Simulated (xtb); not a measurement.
zinc atom (Zn), singlet (GFN-xTB shapes and energies of metal compounds can be far from the true ones).

xtb was given this input:
```
$ xtb mol.xyz --gfn 1 --hess --json

# file mol.xyz
1

Zn     0.00000000     0.00000000     0.00000000
```

Problem. What is the computed total energy (GFN1-xTB in xtb)?

Solution. -0.8278 Eh
